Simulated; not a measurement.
All-electron atom: K+ in [Ne] 3s2 3p4 4p2 (not the ground configuration). All-electron calculation, scalar-relativistic Kohn-Sham, TASK exchange with Perdew-Wang LDA correlation, spin-unpolarised, spherical densities, finite nucleus; meta-GGA in the generalised Kohn-Sham scheme; Fermi nuclear charge, rms radius 3.4349 fm. Program: a radial shooting solver on a logarithmic mesh with Libxc functionals.

Normalised radial functions P(r) = r R(r), r in bohr:

```
   r/bohr * 2p (the largest magnitude, 1.62, reaches the edge; | marks zero)
 0.005219 *
 0.006795 *
  0.00892 |*
  0.01171 |*
  0.01537 | *
  0.02017 |  *
  0.02648 |   *
  0.03448 |     *
  0.04525 |         *
   0.0594 |              *
  0.07796 |                     *
   0.1023 |                              *
   0.1343 |                                       *
   0.1763 |                                                *
   0.2296 |                                                      *
   0.3013 |                                                      *
   0.3955 |                                               *
   0.5192 |                                 *
   0.6815 |                   *
   0.8945 |        *
    1.165 |  *
    1.529 |*
    2.007 *
    2.634 *
    3.457 *
    4.538 *
    5.909 *
    7.756 *
    10.18 *
    13.36 *
```

2p: eigenvalue -313.80 eV, 0 radial nodes, <r> = 0.349 bohr, 90 % of the charge inside 0.577 bohr.

The calculation behind this took 0.23 s (wall time) on one thread (processor not recorded).
